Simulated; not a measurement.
The numbers below are computed, except where a source is named.
Species: Fm73+. Configuration: [Ar] 3d9.

Code: a radial shooting solver on a logarithmic mesh with Libxc functionals. Model: non-relativistic Kohn-Sham, LB94 model potential, spin-polarised, spherical densities, point nucleus; open shells are filled with parallel spins first (spin-orbit coupling, left out, can overturn this in heavy ions); relativity is left out, which matters for an element this heavy.

Energy parts (hartree):
kinetic: 26078.9481
electron-nucleus: -55334.0913
Hartree: 3484.0151
(The LB94 potential has no energy functional, so no total or exchange-correlation energy is given.)

Orbitals (lengths in bohr, moments of r in powers of bohr; <r^-3> diverges for s and p1/2):
| orbital | occ. | eigenvalue (hartree) | <r^-3> | <r^2> | <r> |
|---|---|---|---|---|---|
| 1s up | 1 | -4588.442 | - | 0.0003045 | 0.01510 |
| 1s down | 1 | -4588.451 | - | 0.0003045 | 0.01510 |
| 2s up | 1 | -961.3954 | - | 0.004610 | 0.06277 |
| 2s down | 1 | -961.3305 | - | 0.004609 | 0.06277 |
| 2p up | 3 | -939.7579 | 36890 | 0.003373 | 0.05285 |
| 2p down | 3 | -939.7331 | 36900 | 0.003372 | 0.05285 |
| 3s up | 1 | -373.2351 | - | 0.02602 | 0.1514 |
| 3s down | 1 | -373.0149 | - | 0.02604 | 0.1514 |
| 3p up | 3 | -363.0494 | 9046 | 0.02349 | 0.1428 |
| 3p down | 3 | -362.8119 | 9038 | 0.02350 | 0.1429 |
| 3d up | 5 | -344.7286 | 1667 | 0.01742 | 0.1228 |
| 3d down | 4 | -344.4822 | 1668 | 0.01743 | 0.1229 |

The highest occupied level is 3d down at -9373.8 eV. Summed over all electrons, <r^2> = 0.3799 bohr^2, which gives a Langevin (diamagnetic) susceptibility term of -0.301 x 10^-6 cm^3/mol. The spin density at the nucleus is -1.76 e/bohr^3 (1s 1.13, 2s -11.43, 3s 8.54). Spin moment in Bohr magnetons: 1. For comparison, the ionisation energy in NIST's Atomic Spectra Database is 9370 eV (theoretical). In exact Kohn-Sham theory the highest level is minus the ionisation energy, but local and semilocal functionals leave it too shallow, through self-interaction and a potential that decays too fast; potentials with the right tail come closer.

Run time: the run behind this took 0.1 s of wall time on one thread (processor not recorded).
